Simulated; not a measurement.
The nuclear charge of neutral actinium is varied continuously with 89 electrons held in [Rn] 6d1 7s2. Method: Dirac Kohn-Sham, PBE, spin-unpolarised, spherical densities, point nucleus; open shells fill j = l - 1/2 first; computed with a radial shooting solver on a logarithmic mesh with Libxc functionals. By the Hellmann-Feynman theorem dE/dZ = E(electron-nucleus)/Z, the electronic potential at the nucleus.

| Z | E (hartree) | E(electron-nucleus)/Z (hartree) | HOMO | e(HOMO) (eV) | <r> HOMO (bohr) |
|---|---|---|---|---|---|
| 88.8 | -25637.7776 | -740.130 | 6d3/2 | -1.220 | 3.722 |
| 89 | -25786.0908 | -743.003 | 6d3/2 | -2.405 | 3.468 |
| 89.2 | -25934.9790 | -745.881 | 6d3/2 | -3.705 | 3.277 |
| 89.4 | -26084.4435 | -748.766 | 6d3/2 | -5.104 | 3.125 |
| 89.6 | -26234.4857 | -751.658 | 6d3/2 | -6.592 | 2.999 |
| 89.8 | -26385.1071 | -754.557 | 6d3/2 | -8.161 | 2.892 |
| 90 | -26536.3090 | -757.464 | 6d3/2 | -9.805 | 2.798 |

The central difference of E at Z = 89 is -743.004 hartree, to compare with the third column; the second derivative is -14.4 hartree.

Time and hardware: 7 timed runs behind this took 0.23 to 0.24 s of wall time each (median 0.24 s), on one thread (processor not recorded).
